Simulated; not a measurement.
Question: The mean radii <r> (bohr) of the occupied orbitals of an atom or ion are listed with their occupations. Method: non-relativistic Kohn-Sham, LDA (Slater exchange, Perdew-Wang correlation), spin-unpolarised, spherical densities, point nucleus; computed with a radial shooting solver on a logarithmic mesh with Libxc functionals.

orbital  occ.      <r>
1s          2  0.01720
2s          2  0.07208
2p          6  0.06080
3s          2   0.1799
3p          6   0.1707
3d         10   0.1481
4s          2   0.3803
4p          6   0.3793
4d         10   0.3741
4f         12   0.3562

Name the element and its charge.

Answer: Z = 88, radium, charge +30: Ra30+ in [Kr] 4d10 4f12. The 1s radius gives Z: for a bare nucleus <r> = 1.5/Z, 0.01705 bohr for Z = 88, and screening makes it slightly larger (0.01720 here). The occupations add up to 58, and the charge is Z minus that.

Timing: the calculation behind this took 0.08 s (wall time) on one thread (processor not recorded).
